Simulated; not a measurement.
Computed with an electronic-structure code on PBE0-D4/def2-TZVP structures; ΔE is electronic, products minus reactants. CCSD(T)/CBS is the MP2 limit (def2-TZVPP, def2-QZVPP) plus CCSD(T) − MP2 in def2-TZVPP, frozen cores. This one scheme is used for every species. DFT in def2-TZVPP. B3LYP here is the variant with VWN-RPA as its local correlation; programs differ in this. For Br outer-core shells are correlated without core-valence functions, which leaves a few kJ/mol of doubt a bond. Scalar relativity is left out up to krypton. One conformer a species, not always the lowest.

Reaction (ligand exchange at a B–N bond): `COB(N)Br` + HBr → `COB(Br)Br` + NH₃

`COB(N)Br`:

Cartesian coordinates in Å:
```
C -1.009 1.111 0.815
O -0.655 -0.129 0.243
B 0.528 -0.381 -0.359
N 0.792 -1.639 -0.899
Br 1.914 0.991 -0.498
H -0.317 1.389 1.614
H -1.013 1.905 0.064
H -2.011 1.003 1.229
H 0.116 -2.382 -0.857
H 1.656 -1.867 -1.353
```

HBr:

Z-matrix (Å, degrees):
```
Br
H 1 1.420
```

`COB(Br)Br`:

Cartesian coordinates in Å:
```
C 0.865 -0.736 -0.330
O 0.378 0.576 -0.098
B -0.830 0.918 0.327
Br -1.203 2.783 0.553
Br -2.218 -0.358 0.727
H 1.212 -0.787 -1.362
H 1.705 -0.910 0.342
H 0.091 -1.485 -0.159
```

NH₃:

Z-matrix (Å, degrees):
```
N
H 1 1.013
H 1 1.013 2 107.1
H 1 1.013 2 107.1 3 -114.5
```

```
             level  ΔE (kJ/mol)  difference from CCSD(T)/CBS
            PBE-D4         34.0                         -1.0
         r2SCAN-D4         39.0                          4.0
           PBE0-D4         38.4                          3.4
          B3LYP-D4         42.0                          7.0
           ωB97X-V         41.9                          6.9
           ωB97M-V         42.6                          7.6
            B2PLYP         40.2                          5.2
               PBE         35.0                          0.0
            r2SCAN         39.1                          4.1
              PBE0         39.5                          4.5
             B3LYP         44.1                          9.1
     HF/def2-TZVPP         53.3                         18.3
    MP2/def2-TZVPP         32.3                         -2.7
SCS-MP2/def2-TZVPP         36.2                          1.2
   CCSD/def2-TZVPP         41.6                          6.6
CCSD(T)/def2-TZVPP         38.1                          3.1
     HF/def2-QZVPP         53.6                         18.6
    MP2/def2-QZVPP         30.6                         -4.4
SCS-MP2/def2-QZVPP         34.9                         -0.1
      HF/CBS(def2)         53.6                         18.6
     MP2/CBS(def2)         29.2                         -5.8
    CCSD/CBS(def2)         38.5                          3.5
       CCSD(T)/CBS         35.0                            0
```

Largest T1 diagnostic among the species: 0.010.

In def2-TZVPP, CCSD(T) changes the Hartree–Fock value by −15.2 kJ/mol (the triples alone add −3.5 kJ/mol) and MP2 changes it by −21.0 kJ/mol. From PBE to PBE0 (25 % exact exchange), in def2-TZVPP and without D4, ΔE moves by +4.4 kJ/mol.

CCSD(T)/CBS has its own doubt, a few kJ/mol and more with outer-core shells, so smaller differences from it don't rank the levels.

Wall times of runs on species here (2 to 10 atoms): B97M-V/def2-TZVPP single point (3 runs), 1.2 to 7.5 s each on 2 to 4 threads; PBE-D4/def2-TZVPP single point (4 runs), 0.55 to 4.1 s each on 2 to 4 threads; B3LYP-D4/def2-TZVPP single point (4 runs), 0.55 to 8 s each on 2 to 4 threads; wB97M-V/def2-TZVPP single point (4 runs), 1.5 to 15 s each on 2 to 4 threads; CCSD(T)/def2-QZVPP single point (2 runs), 6.5 to 10 s each on 2 threads; MP2/def2-QZVPP single point (2 runs), 3.5 to 23 s each on 2 to 4 threads, plus one NVIDIA H100 GPU for one of the runs. The processor was AMD EPYC 7R13 (where recorded). Some hosts and some GPUs were shared, so the times are rough. The program was a development build.
